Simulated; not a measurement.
Calculated with an electronic-structure code (gas phase, PBE0-D4/def2-TZVP geometries, no zero-point term in ΔE). CBS: MP2 limit from def2 TZ/QZ plus the TZ coupled-cluster correction, frozen cores. For Ge outer-core shells are correlated without core-valence functions, which leaves a few kJ/mol of doubt a bond. Scalar relativity is left out up to krypton. One conformer a species, not always the lowest.

`[NH2][GeH2][SiH2]Cl` + `Cl[CH2][ZnH]` → `[NH2][GeH2][CH2]Cl` + `Cl[SiH2][ZnH]`  (redistribution)

| level | ΔE (eV) |
| --- | --- |
| HF/def2-TZVPP | -0.25 |
| CCSD/def2-TZVPP | -0.17 |

(1) What does CCSD(T)/CBS give? (Estimate.)

Largest T1 diagnostic among the species: 0.014.

Results:

(1) Computed: -0.16 eV. The listed levels differ from it by -0.09, -0.01 eV.

In def2-TZVPP, CCSD(T) changes the Hartree–Fock value by +0.08 eV (the triples alone add +0.01 eV) and MP2 by +0.10 eV.

Wall-clock times of runs on species here: CCSD(T)/def2-TZVPP single point (2 runs), 2.6 to 3.1 min each. They ran on 4 threads of Arm Neoverse V1. Shared hosts; development build.
